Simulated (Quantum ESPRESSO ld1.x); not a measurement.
Q: These are the eigenvalues of the occupied orbitals of an atom or ion with whole-number occupations (eV). Method: scalar-relativistic Kohn-Sham, LDA (Slater exchange, Perdew-Wang correlation), spin-polarised, spherical densities, point nucleus; computed with ld1.x of Quantum ESPRESSO 7.5.

orbital  eigenvalue
1s down     -135738
1s up       -135738
2s up      -26014.5
2s down    -26014.4
2p up      -21062.7
2p down    -21062.6
3s up      -6698.45
3s down    -6698.10
3p up      -5345.83
3p down    -5345.46
3d up      -4293.20
3d down    -4292.90
4s up      -1767.47
4s down    -1767.21
4p up      -1327.32
4p down    -1327.08
4d up      -926.931
4d down    -926.663
4f up      -516.558
4f down    -516.185
5s up      -404.148
5s down    -403.030
5p up      -263.802
5p down    -262.416
5d up      -128.326
5d down    -126.735
6s up      -59.4516
6s down    -58.0177
6p up      -27.8190
6p down    -26.7946
5f up       -6.8886
5f down     -5.4327

Which element is it, and in what charge state? The configuration may be excited. Open shells, if any, are filled with parallel spins first.

A: Z = 98, californium, charge +1: Cf+ in [Rn] 5f11. The list shows which subshells hold electrons but not how many an open one holds; the 1s level, -4988.3 hartree, gives Z - s = 99.9 by -(Z - s)^2/2, which with screening and relativity narrows Z to a few neighbours, and the depths of the outer levels then fix element, charge and occupations together.

Cost: the calculation behind this took 0.98 s of wall time on one thread (processor not recorded).
